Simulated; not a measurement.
Relaxation path of SH3 (start shape: pyramidal, angles summing to 284°). Level of theory: frozen-core CCSD(T)/def2-TZVP, unrestricted as run.

```xyz
4

S      0.0000     0.0000     0.5570
H      1.1885     0.0000    -0.1857
H     -0.5942     1.0293    -0.1857
H     -0.5942    -1.0293    -0.1857
```
Charge 0, spin multiplicity 2.

Energy above the end point at the optimiser's evaluations (trial steps that it rejected included):

| evaluation | kcal/mol |
|---|---|
| 1 | 38.22 |
| 2 | 28.11 |
| 3 | 24.60 |
| 4 | 19.45 |
| 5 | 12.68 |
| 6 | 6.33 |
| 7 | 3.00 |
| 8 | 1.46 |
| 9 | 0.64 |
| 10 | 0.31 |
| 11 | 0.12 |
| 12 | 0.04 |
| 13 | 0.02 |
| 14 | 0.01 |
| 15 | 0.01 |
| 16 | 0.00 |
| 17 | 0.00 |
| 18 | 0.00 |
| 19 | 0.00 |
| 20 | 0.00 |
| 21 | 0.00 |
| 22 | 0.00 |

Distances along the way (Å):

```
evaluation  H2–H3  S1–H2
----------  -----  -----
1            2.06   1.40
5            2.35   1.98
9            3.28   3.05
13           3.78   4.00
17           3.94   4.27
22           4.06   4.44
```

Outcome: it ends as separated H2S + H (closest contact H2···H3 4.1 Å), SMILES S.[H]; very flat minimum (lowest mode 2 cm⁻¹; its symmetry is not resolved) (Cs). Which piece holds the spin is not read from the run. Distances between the pieces and their soft modes are only loosely converged. <S²> of the reference = 0.75.
